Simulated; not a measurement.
All-electron atom: Hg I in [Hg] (the NIST ground configuration).

All-electron calculation, non-relativistic Kohn-Sham, PBE, spin-polarised, spherical densities, point nucleus; relativity is left out, which matters for an element this heavy. Program: a radial shooting solver on a logarithmic mesh with Libxc functionals.

Energy parts (eV):
total: -501036.29
kinetic: 500915.92
electron-nucleus: -1193160.20
Hartree: 200701.28
exchange-correlation: -9493.30

Orbitals (lengths in bohr, moments of r in powers of bohr):
orbital  occ.  eigenvalue (eV)      <r^2>      <r>
1s          2        -75019.80  0.0004784  0.01892
2s          2        -12558.69   0.007435  0.07966
2p          6        -12080.57   0.005483  0.06730
3s          2        -2956.533    0.04593   0.2008
3p          6        -2730.450    0.04225   0.1912
3d         10        -2308.623    0.03250   0.1669
4s          2        -633.0337     0.2191   0.4411
4p          6        -534.9225     0.2243   0.4447
4d         10        -354.3091     0.2350   0.4515
4f         14        -111.4074     0.2669   0.4714
5s          2         -92.9885      1.123    1.001
5p          6         -61.3747      1.330    1.085
5d         10         -12.1371      2.524    1.459
6s          2          -5.2934      11.15    3.110

The highest occupied level is 6s at -5.293 eV. Virial ratio -V/T = 2.00024. The density falls to 0.001 e/bohr^3 at r = 4.54 bohr. The electron density at the nucleus is 3.676e+05 e/bohr^3. Summed over all electrons, <r^2> = 66.35 bohr^2, which gives a Langevin (diamagnetic) susceptibility term of -52.6 x 10^-6 cm^3/mol.

Timing: the calculation behind this took 0.29 s of wall time on one thread (processor not recorded).
